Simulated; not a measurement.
## Reading a saddle point

A first-order saddle point of CH9BN2, closed shell, PBE0-D4/def2-TZVP, with one imaginary mode of 1441i cm⁻¹:

```xyz
13
angstrom
B -0.1705 0.8133 0.6751
N 0.5917 -0.4654 0.1069
C -0.1262 -1.7206 -0.0264
H 0.4654 1.3727 1.5373
H -1.3175 0.5601 0.9603
H 0.5118 0.4480 -0.8549
N -0.0617 1.5837 -0.7280
H 1.5053 -0.6109 0.5158
H -0.3928 -2.1487 0.9454
H -1.0562 -1.5460 -0.5710
H 0.4603 -2.4574 -0.5823
H 0.5135 2.4139 -0.7515
H -0.9230 1.7571 -1.2270
```

Program: an electronic-structure code. Basis: def2-TZVPP and def2-QZVPP. Cores are frozen in the correlated methods. Extrapolation: Hartree–Fock as exp(−7.88 √X), correlation as X^−2.97.

(1) Which contacts change along the imaginary mode, and what lies on either side? (Judge from chemistry; the calculation decides.)

(2) Which side is lower, and how far does the saddle lie above each? (An estimate is asked for; the value comes from the calculation.)

The T1 diagnostic stays at or below 0.010.

## Answers

(1) By the calculation: The step is CH₆BN ([BH2][NH][CH3]) + NH₃ → BNH₄ ([BH2][NH2]) + CH₅N ([CH3][NH2]) (still joined by a long B–N bond), with the molecules in contact on both sides. Shortening one way: B1–N7, N2–H6; lengthening the same way: B1–N2, H6–N7.
| pair | one side (Å) | saddle (Å) | other side (Å) |
| --- | --- | --- | --- |
| B1–N7 | 1.69 | 1.60 | 1.49 |
| N2–H6 | 2.70 | 1.33 | 1.02 |
| B1–N2 | 1.49 | 1.59 | 1.67 |
| H6–N7 | 1.02 | 1.28 | 2.67 |

(2) By the calculation: The side with B1–N7, N2–H6 short is lower by 19.2 kJ/mol; the saddle lies 91.3 kJ/mol above it and 72.1 kJ/mol above the other (CCSD(T) at an estimated basis limit (MP2 extrapolated from triple and quadruple zeta, plus CCSD(T) − MP2 in triple zeta); electronic energies).

Labels in which every atom is bracketed show which atoms are joined, not bond orders.

For scale, one of the runs: CCSD(T)/def2-TZVPP, 250 basis functions (an equivalent command: `dft run in.yaml --threads 4`). The run took 120 s on 4 CPU threads (shared host), with 5.6 GiB of host memory at its peak.
